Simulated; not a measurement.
Isolated molecules relaxed with PBE0-D4/def2-TZVP; ΔE leaves out vibrations. CBS: MP2 limit from def2 TZ/QZ plus the TZ coupled-cluster correction, frozen cores. This one scheme is used for every species. Functionals use def2-TZVPP. Each species was taken in one conformer, which may not be the lowest.

Reaction (formal exchange of groups at the Si–O bond): `BO[SiH](C)C` + CH₄ → `C[SiH](C)C` + `BO`

`BO[SiH](C)C`:

```xyz
14

B     1.175    1.834    0.996
O     0.194    1.476    0.154
Si   -0.671    0.075   -0.110
C    -0.112   -1.291    1.024
C    -0.459   -0.371   -1.902
H     1.600    2.955    0.929
H     1.616    1.047    1.795
H    -2.090    0.420    0.169
H    -0.718   -2.185    0.850
H    -0.222   -1.010    2.073
H     0.934   -1.554    0.851
H     0.582   -0.623   -2.123
H    -1.078   -1.234   -2.160
H    -0.752    0.461   -2.546
```

CH₄:

```xyz
5

C     0.000    0.000    0.000
H    -0.418   -0.737    0.685
H    -0.656    0.106   -0.864
H     0.985   -0.328   -0.331
H     0.089    0.959    0.509
```

`C[SiH](C)C`:

```xyz
14

C     1.386   -0.527   -0.983
Si   -0.003    0.448   -0.189
C     0.270    0.581    1.660
C    -1.654   -0.361   -0.547
H     1.250   -0.596   -2.066
H     2.355   -0.056   -0.797
H     1.426   -1.544   -0.585
H    -0.011    1.825   -0.770
H     0.282   -0.409    2.124
H    -0.524    1.164    2.134
H     1.222    1.068    1.884
H    -1.835   -0.429   -1.623
H    -1.689   -1.374   -0.137
H    -2.476    0.208   -0.106
```

`BO`:

Cartesian coordinates in Å:
```
B 0.372 -0.112 -0.162
O -0.806 -0.297 0.465
H 1.066 -1.076 -0.303
H 0.693 0.978 -0.553
H -1.325 0.507 0.553
```

CCSD(T)/CBS gives +1.06 eV.

(1) Another level gave +1.09 eV. Which?
A. ωB97M-V/def2-TZVPP
B. PBE0/def2-TZVPP
C. SCS-MP2/def2-TZVPP
D. HF/def2-TZVPP

Largest T1 diagnostic among the species: 0.014.

## Answers

(1) C. SCS-MP2/def2-TZVPP 1.09, HF/def2-TZVPP 1.22, ωB97M-V 1.05, PBE0 0.97 eV.

From PBE to PBE0 (25 % exact exchange), in def2-TZVPP and without D4, ΔE moves by +0.04 eV. In def2-TZVPP, CCSD(T) changes the Hartree–Fock value by −0.17 eV (the triples alone add −0.02 eV) and MP2 changes it by −0.16 eV.

CCSD(T)/CBS has its own doubt, a few kJ/mol and more with outer-core shells, so smaller differences from it don't rank the levels.

Wall-clock times of runs on species here (5 to 14 atoms): PBE0-D4/def2-TZVPP single point (4 runs), 0.25 to 4.7 s each; B97M-V/def2-TZVPP single point (3 runs), 1 to 15 s each; wB97M-V/def2-TZVPP single point (4 runs), 0.9 to 19 s each; PBE0-D4/def2-TZVP vibrational analysis (3 runs), 1.7 s to 4.1 min each; PBE0-D4/def2-TZVP relaxation (4 runs), 0.85 to 30 s each; CCSD(T)/def2-TZVPP single point (4 runs), 0.55 s to 4.8 min each. They ran on 2 to 4 threads of Arm Neoverse V1 (where recorded). Some hosts were shared, so the times are rough. The program was a development build.
